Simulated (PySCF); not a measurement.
Compound: Ag(PMe3)Cl, C3H9AgClP (singlet state).
Bonds: Ag1–P2, Ag1–Cl15, P2–C3, P2–C4, P2–C5. Hydrogens: H6, H7, H8 on C3; H9, H10, H11 on C4; H12, H13, H14 on C5.

Method used: PBE0-D3(BJ)/def2-SVP geometry optimisation, gas phase, def2 core potentials past Kr (PySCF).

Give the optimised bond lengths and angles.

```tsv
bond	length (Å)
Ag1–P2	2.342
Ag1–Cl15	2.296
P2–C3, P2–C4, P2–C5	1.828
C3–H6 and 8 like bonds	1.100
```

Bonds in one row agree within 0.01 Å and their mean is given. A selection of angles:
```tsv
angle	degrees
P2–Ag1–Cl15	179.5
Ag1–P2–C3	115.1
C3–P2–C4	103.5
P2–C3–H6	111.3
P2–C3–H7	109.3
H6–C3–H7	109.4
H7–C3–H8	108.0
```

All 3 C–P bonds measure 1.828 Å. P2 (phosphorus bonded to Ag and 3 C) is distorted tetrahedral (angles from 103.5° to 115.1°).

Point group: C3v (every atom within 0.08 Å of its image). No frequency check.

Run time: the PBE0-D3(BJ)/def2-SVP geometry optimisation behind this (15 atoms in its input) took 70 s of wall time on one thread of Arm Neoverse V2, with a peak memory of 0.63 GiB. The host was shared with other jobs.
